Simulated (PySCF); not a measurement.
Species: Cu(py)Ph, C11H10CuN (singlet state).
Cartesian coordinates in Å at the PBE0-D3(BJ)/def2-SVP level; atoms count from 1:
```xyz
23
C11H10CuN angstrom
Cu    -0.0279    0.0014    0.0148
N     -0.0131   -0.0189    1.9591
C     -0.0961   -1.1754    2.6313
C     -0.0758   -1.2347    4.0196
C      0.0363   -0.0481    4.7400
C      0.1225    1.1535    4.0412
C      0.0935    1.1234    2.6522
H     -0.1814   -2.0821    2.0272
H     -0.1459   -2.2008    4.5222
H      0.0560   -0.0595    5.8323
H      0.2113    2.1088    4.5613
H      0.1575    2.0426    2.0646
C     -0.0288    0.0195   -1.8798
C     -1.2139   -0.1092   -2.6308
C     -1.2186   -0.0981   -4.0271
C     -0.0231    0.0450   -4.7300
C      1.1697    0.1756   -4.0200
C      1.1595    0.1616   -2.6238
H     -2.1752   -0.2227   -2.1176
H     -2.1625   -0.2013   -4.5714
H     -0.0210    0.0547   -5.8235
H      2.1157    0.2886   -4.5587
H      2.1188    0.2659   -2.1050
```

Method: PySCF, PBE0-D3(BJ)/def2-SVP geometry optimisation, gas phase.

Problem. Which atoms are bound to Cu1, and at what distances?

Solution. 2 atoms: C13 1.895 Å, N2 1.944 Å. The nearest atom not counted as bound is C7, at 2.87 Å (others tie with it).

Problem. What is the shape at Cu1?

Solution. Linear: angle 179.6°.

Problem. What are the other bond lengths?

Solution. N2–C3, N2–C7 1.340 Å; C3–C4, C6–C7 1.390 Å; C4–C5, C5–C6 1.393 Å; C13–C14, C13–C18 1.409 Å; C14–C15, C17–C18 1.396 Å; C15–C16, C16–C17 1.394 Å. (A selection.)

Problem. Give some angles away from the centre.

Solution. Cu1–N2–C3 120.7°, C3–N2–C7 118.7°, N2–C3–C4 122.5°, C3–C4–C5 118.8°, C4–C5–C6 118.7°, Cu1–C13–C14 122.2°, C14–C13–C18 115.9°, C13–C14–C15 122.4°, C14–C15–C16 120.1°, C15–C16–C17 119.1°.

Charge 0, singlet. PBE0-D3(BJ)/def2-SVP frequencies: not computed here.

On 2 threads, Intel Xeon Platinum 8259CL at 2.50 GHz (x86_64), no GPU, on a shared host, this took 8.2 min wall, 19 min CPU and 1.7 GiB of memory at its peak. These figures are those of the optimisation.
